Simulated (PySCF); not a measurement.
## Gas-phase XPS of `CC(C)(C)[SiH3]`, computed

Compound: C4H12Si.
Z-matrix (Å and degrees, PBE0-D3(BJ)/def2-SVP geometry), rows numbered from 1:
```
C 
C   1  1.5310
C   2  1.5314  1  109.90
C   2  1.5313  1  109.94  3   121.08
Si  2  1.9047  1  109.17  3  -119.39
H   1  1.1046  2  110.28  3   -60.54
H   1  1.1019  2  111.90  3   180.00
H   1  1.1020  2  111.92  3    58.90
H   3  1.1020  2  111.93  1  -179.71
H   3  1.1046  2  110.30  1    60.83
H   3  1.1019  2  111.87  1   -58.63
H   4  1.1046  2  110.29  1   -60.59
H   4  1.1020  2  111.94  1    58.88
H   4  1.1019  2  111.87  1   179.97
H   5  1.4974  2  110.53  1   -58.48
H   5  1.4974  2  110.47  1    61.59
H   5  1.4974  2  110.33  1  -178.48
```

Method used: PySCF 2.14.0, delta-SCF UKS SCAN, pcX-2 on the ionised atom, pcseg-1 elsewhere, spin-free X2C. Each binding energy is the total energy of the core-ionised species, with the hole localised on one atom, minus that of the ground state; both are solved self-consistently, so orbital relaxation is included.

**Question.** List the computed XPS lines with their assignment.

**Answer.** 
```json
{"atom(s)": "Si5", "environment": "SiH3 silicon", "level": "Si 1s", "binding energy (eV)": "1846.05", "2p1/2 (eV)": "–", "above the level's lowest (eV)": "0.00", "count": "1"}
{"atom(s)": "C1/C3/C4", "environment": "methyl carbon", "level": "C 1s", "binding energy (eV)": "290.49", "2p1/2 (eV)": "–", "above the level's lowest (eV)": "+0.28", "count": "3"}
{"atom(s)": "C2", "environment": "sp3 carbon bound to silicon", "level": "C 1s", "binding energy (eV)": "290.21", "2p1/2 (eV)": "–", "above the level's lowest (eV)": "0.00", "count": "1"}
{"atom(s)": "Si5", "environment": "SiH3 silicon", "level": "Si 2p3/2", "binding energy (eV)": "106.30", "2p1/2 (eV)": "106.92", "above the level's lowest (eV)": "0.00", "count": "1"}
```

Lowest listed C 1s: C2, bonded to 3 C and Si. Highest, 0.28 eV above it: C1/C3/C4, bonded to C and 3 H. Summing the Pauling electronegativity differences to the bonded atoms, each weighted by its formal bond order, gives -0.65 for the lowest site and -1.05 for the highest; the largest sum, -0.65, belongs to C2, 0.28 eV below the top. The smallest sum, -1.05, belongs to C1/C3/C4, 0.28 eV above the lowest.

**Question.** Which effective nuclear charge Zeff reproduces each element's mean 1s value in the hydrogen-like formula E = 13.606 eV × Zeff²?

**Answer.** C (Z = 6): mean 290.4 eV, Zeff = 4.62, Z − Zeff = 1.38; Si (Z = 14): mean 1846.1 eV, Zeff = 11.65, Z − Zeff = 2.35. Means run over the listed sites, weighted by atom count.

The first atom of each set that the bonding makes equivalent was ionised and stands for the set. The 2p values add to the ΔSCF energy of one spin-free hole a correction within the shell (spin–orbit coupling, ligand field). 2p1/2 minus 2p3/2 (ligand field included): Si 0.62 eV. Isolated species at its PBE0-D3(BJ)/def2-SVP geometry, gas phase.

On one thread, x86-64 server, no GPU, shared host, this took 43 s of wall time.
